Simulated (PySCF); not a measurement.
**Assigning NMR signals**

Geometry:
```json
{"atom": "C1", "x (Å)": "2.989", "y (Å)": "1.096", "z (Å)": "-0.325"}
{"atom": "O2", "x (Å)": "1.900", "y (Å)": "0.568", "z (Å)": "0.354"}
{"atom": "C3", "x (Å)": "1.747", "y (Å)": "-0.830", "z (Å)": "0.201"}
{"atom": "B4", "x (Å)": "0.438", "y (Å)": "-1.356", "z (Å)": "0.988"}
{"atom": "N5", "x (Å)": "-0.817", "y (Å)": "-0.564", "z (Å)": "0.384"}
{"atom": "C6", "x (Å)": "-0.938", "y (Å)": "0.748", "z (Å)": "0.637"}
{"atom": "C7", "x (Å)": "-1.971", "y (Å)": "1.500", "z (Å)": "0.095"}
{"atom": "C8", "x (Å)": "-2.906", "y (Å)": "0.876", "z (Å)": "-0.726"}
{"atom": "C9", "x (Å)": "-2.770", "y (Å)": "-0.486", "z (Å)": "-0.982"}
{"atom": "C10", "x (Å)": "-1.709", "y (Å)": "-1.172", "z (Å)": "-0.409"}
{"atom": "H11", "x (Å)": "3.949", "y (Å)": "0.667", "z (Å)": "0.028"}
{"atom": "H12", "x (Å)": "3.014", "y (Å)": "2.184", "z (Å)": "-0.153"}
{"atom": "H13", "x (Å)": "2.928", "y (Å)": "0.916", "z (Å)": "-1.418"}
{"atom": "H14", "x (Å)": "2.640", "y (Å)": "-1.359", "z (Å)": "0.594"}
{"atom": "H15", "x (Å)": "1.700", "y (Å)": "-1.073", "z (Å)": "-0.885"}
{"atom": "H16", "x (Å)": "0.468", "y (Å)": "-1.071", "z (Å)": "2.180"}
{"atom": "H17", "x (Å)": "0.230", "y (Å)": "-2.548", "z (Å)": "0.787"}
{"atom": "H18", "x (Å)": "-0.162", "y (Å)": "1.170", "z (Å)": "1.275"}
{"atom": "H19", "x (Å)": "-2.035", "y (Å)": "2.565", "z (Å)": "0.323"}
{"atom": "H20", "x (Å)": "-3.733", "y (Å)": "1.443", "z (Å)": "-1.160"}
{"atom": "H21", "x (Å)": "-3.478", "y (Å)": "-1.022", "z (Å)": "-1.617"}
{"atom": "H22", "x (Å)": "-1.540", "y (Å)": "-2.239", "z (Å)": "-0.566"}
```

PySCF 2.14 calculation with σ from GIAO-KT2/pcSseg-1 and PBE0-D3(BJ)/def2-SVP structure; non-relativistic Hamiltonian, averaged over atoms made equivalent by symmetry, fast rotation or ring inversion, a single conformation, no solvent.

Chemical shifts δ = σref − σ; ¹³C and ¹H against TMS, all at this level.

Q: Assign these signals to the numbered atoms. ¹³C{¹H} NMR (computed): δ 142.3, 130.5, 118.6, 75.9, 62.7.

A: 
| δ (ppm) | atoms | environment | reason |
| --- | --- | --- | --- |
| 142.3 | C6/C10 | aromatic CH next to a ring nitrogen | the adjacent pyridine-type nitrogen withdraws density from it |
| 130.5 | C8 | aromatic CH | the aromatic region |
| 118.6 | C7/C9 | aromatic CH | – |
| 75.9 | C3 | sp3 CH2 bonded to B and O | deshielded by the electronegative neighbour |
| 62.7 | C1 | methyl carbon bonded to O | deshielded by the electronegative neighbour |

Q: Assign these signals to the numbered atoms. ¹H NMR (400 MHz, computed): δ 8.76 (d, 2H), 7.41 (t, 1H), 6.98 (m, 2H), 3.27 (s, 3H), 3.15 (br, 2H), 2.98 (t, 2H).

A: 
| δ (ppm) | atoms | environment | reason |
| --- | --- | --- | --- |
| 8.76 | H18/H22 | hydrogen on an aromatic CH next to a ring nitrogen | ring current plus the neighbouring ring nitrogen |
| 7.41 | H20 | hydrogen on an aromatic CH | the ring current deshields protons in the ring plane |
| 6.98 | H19/H21 | hydrogen on an aromatic CH | – |
| 3.27 | H11/H12/H13 | hydrogen on a methyl carbon bonded to O | its carbon carries O, hence the downfield position |
| 3.15 | H16/H17 | hydrogen on a boron bonded to C, N | – |
| 2.98 | H14/H15 | hydrogen on an sp3 CH2 bonded to B and O | its carbon carries O, an electronegative neighbour |

H11/H12/H13 and H16/H17 lie closer than the usual error of such a calculation, so a measured spectrum could show them in the other order.

Hydrogens on boron are broadened and split by ¹¹B (spin 3/2, 80 %) and 10B (spin 3). A carbon bonded to boron is broadened by the quadrupolar boron nucleus and is often missing from a measured spectrum. Shifts are as computed. Against solution values, carbons near 30 ppm lie about +2 ppm off and those near 130 ppm about -5 ppm. Of 1309 compounds with measured shifts, 239 miss one by over three times the rms of a fit or turn the order of signals round; such compounds aren't used in these exercises. Multiplicities follow the n + 1 count of equivalent neighbours, as no J values were calculated; m marks all less simple cases, F and P coupling included.

The KT2/pcSseg-1 NMR shielding run behind this (22 atoms in its input) needed 65 s of wall time on one thread of Arm Neoverse V2, with a peak memory of 0.94 GiB. The host was shared with other jobs.
